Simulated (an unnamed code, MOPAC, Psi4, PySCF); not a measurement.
Pair of molecules: GeH4O2 (SMILES [OH][GeH2][OH]) (first 7 atoms) with CH4 (SMILES C); geometry from B3LYP-D3(BJ)/def2-TZVP.
(charge 0, multiplicity 1):
```xyz
12

O      1.004    -0.954    -0.010
Ge    -0.477     0.022    -0.242
O     -0.304     1.595     0.583
H      1.788    -0.539    -0.383
H     -0.678     0.403    -1.715
H     -1.577    -0.841     0.386
H     -0.199     1.500     1.536
C      0.381    -0.118     3.529
H      0.553    -0.659     4.458
H      0.851     0.864     3.601
H      0.814    -0.671     2.697
H     -0.694    -0.006     3.382
```

Interaction energies are E(AB) − E(A) − E(B) at the monomers' geometry in the complex; basis-set methods are counterpoise corrected. Rows marked so take none.

Cores are frozen in the correlated methods. Filled d and f shells under p-block atoms count as core. CBS(a, b) extrapolates the correlation energy as X⁻³ and adds the Hartree–Fock energy of set b. Rows in 6-31G* carry no dispersion term and start afresh at each structure (6-31G* with six Cartesian d functions); the Pople sets are all-electron and without relativity. The state reached by PM7 isn't checked; PM7 holds dispersion and hydrogen-bond terms.

The values were computed with the unnamed code with Gaussian orbitals; MOPAC for PM7 (differences of heats of formation); Psi4 for SAPT; PySCF for 6-31G* rows, the dispersion terms. Each number belongs to the level named beside it.

```
level                                                     interaction energy (kJ/mol)
--------------------------------------------------------  ---------------------------
PM7                                                                              -6.2
BHLYP/def2-TZVPPD                                                                -1.8
BHLYP-D3(BJ)/def2-TZVPPD                                                         -8.5
M06-2X/6-31G* (no counterpoise)                                                 -11.2
CAM-B3LYP-D4/def2-TZVPPD                                                         -7.9
B2PLYP/def2-TZVPPD                                                               -2.4
B2PLYP-D3(BJ)/def2-TZVPPD                                                        -6.7
MP2/CBS(aug-cc-pVDZ, aug-cc-pVTZ) + ΔCCSD(T)/aug-cc-pVDZ                            ?
SAPT0/aug-cc-pVDZ                                                                -6.6
```

### Question
Fill in the missing entries.

### Answer

- MP2/CBS(aug-cc-pVDZ, aug-cc-pVTZ) + ΔCCSD(T)/aug-cc-pVDZ, interaction energy (kJ/mol): -7.5
